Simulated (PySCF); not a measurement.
**Dipole moment and polarisability of `C1C[SiH2]N[SiH2]1`**

Compound: C2H9NSi2.
Structure used (GFN2-xTB, normal-mode sample at 1000 K), in Å, numbered top down from 1:
```
atom  x, y, z in Å
C1    -0.899   -0.658    0.698
C2    -0.086   -1.173   -0.521
Si3    1.553   -0.343   -0.528
N4     0.814    1.200   -0.125
Si5   -1.002    1.367    0.465
H6    -1.932   -1.001    0.615
H7    -0.533   -1.117    1.657
H8    -0.612   -0.807   -1.533
H9    -0.378   -2.342   -0.615
H10    2.246    0.077   -1.795
H11    2.301   -0.990    0.620
H12    1.407    2.012   -0.153
H13   -1.449    2.091    1.615
H14   -1.806    1.609   -0.794
```

Level: PBE0/def2-SVPD (PySCF), static field, nuclei fixed, core orbitals frozen in the response. The polarisability tensor in these axes (au):

```
x   92.36 -6.90 -6.87
y   -6.90 91.82  2.48
z   -6.87  2.48 79.45
```

Problem. Diagonalise the tensor; give its mean and Δα, where Δα² is half the sum of the squared differences of the eigenvalues.

Solution. Principal values 76.47, 86.07 and 101.10 au; mean 87.88 au = 13.02 Å³ = 14.49 × 10⁻⁴⁰ C²·m²/J; Δα = 21.51 au (24 % of the mean).

Problem. What is the dipole moment, and where does it point?

Solution. (-0.57, 0.61, 0.22) D, 0.86 D in size, pointing from the negative to the positive side. Measured along this direction, the outermost atoms are H11 at the negative end and H13 at the positive end.

Problem. Give the principal axes and the span of the nuclei along them.

Solution. Largest value along (0.73, -0.62, -0.30), where the nuclei span 4.95 Å; middle along (0.55, 0.78, -0.28), 4.43 Å; least along (0.41, 0.04, 0.91), 3.15 Å. The response follows the extents in order.

Problem. How large is μ²/3kT at 298 K beside α?

Solution. In Gaussian units μ²/3kT = 6.04 Å³ against 13.02 Å³, a ratio of 0.46; the Debye molar polarisation (4π/3)N_A(α + μ²/3kT) is 48.1 cm³/mol, leaving out the vibrational part.

Problem. Rayleigh depolarisation ratio (linearly polarised light, static tensor)?

Solution. ρ = 3Δα²/(45ᾱ² + 4Δα²) = 1387.7/(347517 + 1850.3) = 0.00397.

This is a thermally displaced structure (GFN2-xTB, normal-mode sample at 1000 K), isolated molecule.

The TDDFT PBE0/def2-SVPD run behind this (14 atoms in its input) took 19 s of wall time on one thread (processor not recorded).
